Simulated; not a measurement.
Species: Ra II. Configuration: [Rn] 7p1 (not the ground configuration). Method: Dirac Kohn-Sham, AM05, spin-unpolarised, spherical densities, point nucleus; open shells are shared between the two j in proportion to 2j + 1; computed with a radial shooting solver on a logarithmic mesh with Libxc functionals.

Unscreened Slater integrals over Kohn-Sham orbitals (hartree). Large and small components are both included.

\begin{tabular}{lr}
integral & value \\ \hline
F0(7p3/2,7p3/2) & 0.15548 \\
F2(7p3/2,7p3/2) & 0.087034 \\
F0(7p3/2,7p1/2) & 0.16220 \\
G2(7p3/2,7p1/2) & 0.087309 \\
F0(7p3/2,6p3/2) & 0.19397 \\
F2(7p3/2,6p3/2) & 0.046341 \\
G0(7p3/2,6p3/2) & 0.0082390 \\
G2(7p3/2,6p3/2) & 0.011377 \\
F0(7p3/2,6p1/2) & 0.19602 \\
G2(7p3/2,6p1/2) & 0.011956 \\
F0(7p1/2,7p1/2) & 0.17050 \\
F0(7p1/2,6p3/2) & 0.21149 \\
G2(7p1/2,6p3/2) & 0.013324 \\
F0(7p1/2,6p1/2) & 0.21389 \\
G0(7p1/2,6p1/2) & 0.0086009 \\
F0(6p3/2,6p3/2) & 0.42065 \\
F2(6p3/2,6p3/2) & 0.22990 \\
F0(6p3/2,6p1/2) & 0.44418 \\
G2(6p3/2,6p1/2) & 0.23202 \\
F0(6p1/2,6p1/2) & 0.47402 \\
\end{tabular}

The calculation behind this took 0.25 s (wall time) on one thread (processor not recorded).
